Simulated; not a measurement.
Calculated with an electronic-structure code (gas phase, PBE0-D4/def2-TZVP geometries, no zero-point term in ΔE). CBS: MP2 limit from def2 TZ/QZ plus the TZ coupled-cluster correction, frozen cores. DFT in def2-TZVPP. Elements past krypton have def2 core potentials. For In outer-core shells are correlated without core-valence functions, which leaves a few kJ/mol of doubt a bond. Each species was taken in one conformer, which may not be the lowest.

Reaction (redistribution): `C[CH2][In]([F])[SH]` + `N[SiH](N)Cl` → `[F][InH][SH]` + `CC[Si](N)(N)Cl`

```
             level  ΔE (kJ/mol)  difference from CCSD(T)/CBS
           PBE0-D4        -27.3                         -9.4
           ωB97X-V        -28.2                        -10.3
               PBE        -17.8                          0.1
     HF/def2-TZVPP        -23.4                         -5.5
    MP2/def2-TZVPP        -16.3                          1.6
   CCSD/def2-TZVPP        -20.7                         -2.8
CCSD(T)/def2-TZVPP        -20.2                         -2.3
SCS-MP2/def2-QZVPP        -14.3                          3.6
     MP2/CBS(def2)        -14.1                          3.8
    CCSD/CBS(def2)        -18.5                         -0.6
       CCSD(T)/CBS        -17.9                            0
```

Largest T1 diagnostic among the species: 0.016.

The D4 term adds −8.7 kJ/mol with B3LYP and −4.9 kJ/mol with PBE0; it sums over pairs of atoms, weighted by their polarisabilities, and B3LYP, whose exchange is more repulsive, gets the larger term. In def2-TZVPP, CCSD(T) changes the Hartree–Fock value by +3.2 kJ/mol (the triples alone add +0.6 kJ/mol) and MP2 changes it by +7.0 kJ/mol.

B3LYP here is the variant with VWN-RPA as its local correlation; programs differ in this.

CCSD(T)/CBS has its own doubt, a few kJ/mol and more with outer-core shells, so smaller differences from it don't rank the levels.

Wall times of runs on species here (5 to 15 atoms): PBE0-D4/def2-TZVPP single point (4 runs), 2.7 to 7 s each on 2 to 4 threads, plus one NVIDIA H100 GPU for one of the runs; CCSD(T)/def2-QZVPP single point, 14 s on one NVIDIA H100 GPU, with 2 threads; PBE0-D4/def2-TZVP relaxation (4 runs), 23 s to 4.1 min each on 2 to 4 threads, plus one NVIDIA H100 GPU for one of the runs; PBE0-D4/def2-TZVP vibrational analysis (3 runs), 53 s to 6.2 min each on 2 to 4 threads. The processor was AMD EPYC 7R13 (where recorded). Some hosts and some GPUs were shared, and the program was a development build.
